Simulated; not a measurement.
Results of a calculation; reference values are marked as such.
Species: the palladium ion Pd+. Configuration: [Kr] 4d9.

Code: a radial shooting solver on a logarithmic mesh with Libxc functionals. Model: Dirac Kohn-Sham, BLYP, spin-unpolarised, spherical densities, finite nucleus; open shells fill j = l - 1/2 first; Fermi nuclear charge, rms radius 4.5318 fm.

Energy parts (hartree):
total: -5047.08639
kinetic: 5271.76827
electron-nucleus: -12215.10551
Hartree: 2040.71060
exchange-correlation: -144.45974

Orbitals (lengths in bohr, moments of r in powers of bohr; <r^-3> diverges for s and p1/2):
orbital  occ.  eigenvalue (hartree)  <r^-3>  small-component weight
1s1/2       2             -888.1246       -                2.83e-02
2s1/2       2             -129.9930       -                5.91e-03
2p1/2       2             -120.6223       -                5.92e-03
2p3/2       4             -114.7613    3253                5.69e-03
3s1/2       2             -23.76861       -                1.65e-03
3p1/2       2             -20.06970       -                1.59e-03
3p3/2       4             -19.04838   576.0                1.53e-03
3d3/2       4             -12.49386   87.74                1.42e-03
3d5/2       6             -12.29019   82.81                1.40e-03
4s1/2       2              -3.54852       -                4.10e-04
4p1/2       2              -2.40462       -                3.54e-04
4p3/2       4              -2.23983   92.82                3.36e-04
4d3/2       4              -0.54500   7.852                1.89e-04
4d5/2       5              -0.52737   7.287                1.84e-04

The highest occupied level is 4d5/2 at -14.350 eV. For comparison, the ionisation energy in NIST's Atomic Spectra Database is 19.4 eV (semi-empirical). In exact Kohn-Sham theory the highest level is minus the ionisation energy, but local and semilocal functionals leave it too shallow, through self-interaction and a potential that decays too fast; potentials with the right tail come closer.

Beside tabulated values, note that spin-unpolarised runs miss the spin-polarisation part of the exchange energy of open shells.

Run time: the run behind this needed 0.14 s on one thread (processor not recorded).
